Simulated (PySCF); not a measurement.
Identify the unknown among the candidates.

- Triplet: lowest triplet excitation (Tamm–Dancoff): 4.42 eV [TDA wB97X-D/def2-SVPD]
- UV, first state: lowest singlet excitation: 5.39 eV (230 nm, f = 0.000) [TDDFT wB97X-D/def2-SVPD]
- Rotational structure: rotational constants A, B, C: 3.361, 1.224, 0.912 GHz [GFN2-xTB]
- UV, strongest line: among the 8 lowest singlet transitions: S2 at 6.13 eV (202 nm, f = 0.130) [TDDFT wB97X-D/def2-SVPD]
- Polarisability: 93.1 au [wB97X-D/def2-SVPD]
- Dipole: 1.49 D [wB97X-D/def2-SVPD]

Gas-phase values; electronic properties from PySCF, density fitting. Levels stand in brackets. Isolated species at its GFN2-xTB geometry (one conformer only).

Task: Which candidate is it?
A. `Cn1cccc1O[SiH3]`
B. `COc1ccn([SiH3])c1`
C. `C#C[Si@@]1(O)CCCN1`
D. `[H]/N=C/CCO[SiH2]C#C`

Result: A. It is `Cn1cccc1O[SiH3]`. Numbering: `[CH3:1][n:2]1[cH:3][cH:4][cH:5][c:6]1[O:7][SiH3:8]`. Its formula, C5H9NOSi, gives 3 degrees of unsaturation: 1 ring and 2 π bonds in the structure found (Kekulé form). By its constants the optimised geometry is an asymmetric top.

The others, at the same levels:
- `COc1ccn([SiH3])c1` fails: its computed lowest singlet excitation is 5.71 eV (217 nm, f = 0.003) (against 5.39 eV), rotational constant A is 4.207 GHz (against 3.361 GHz) and smallest rotational constant is 0.812 GHz (against 0.912 GHz).
- `C#C[Si@@]1(O)CCCN1` fails: its computed lowest singlet excitation is 6.20 eV (200 nm, f = 0.002) (against 5.39 eV), lowest triplet excitation (Tamm–Dancoff) is 5.19 eV (against 4.42 eV) and static isotropic polarisability is 88.5 au (against 93.1 au).
- `[H]/N=C/CCO[SiH2]C#C` fails: its computed strongest line among the 8 lowest singlet transitions is S8 at 7.91 eV (157 nm, f = 0.045) (against S2 at 6.13 eV), rotational constant A is 2.745 GHz (against 3.361 GHz) and smallest rotational constant is 0.698 GHz (against 0.912 GHz).

Each candidate is one conformer, not necessarily the lowest. Dipoles, sizes and rotational constants follow the conformer. The torsions of the flexible species, by atom-mapped SMILES:
- `[CH3:1][n:2]1[cH:3][cH:4][cH:5][c:6]1[O:7][SiH3:8]`: C5–C6–O7–Si8 -1°
- `[CH3:1][O:2][c:3]1[cH:4][cH:5][n:6]([SiH3:7])[cH:8]1`: C1–O2–C3–C4 180°
- `[H]/[N:8]=[CH:7]/[CH2:6][CH2:5][O:4][SiH2:3][C:2]#[CH:1]`: C2–Si3–O4–C5 55°, Si3–O4–C5–C6 -167°, O4–C5–C6–C7 67°, C5–C6–C7–N8 129°

The conformers of `C#C[Si@@]1(O)CCCN1` aren't listed.

Timing: 4 timed runs behind this (TDDFT wB97X-D/def2-SVPD; inputs of 17 atoms) needed 57 s to 2.5 min of wall time each, on one thread of various Arm Neoverse and Intel Xeon processors (where recorded). Some hosts were shared with other jobs.
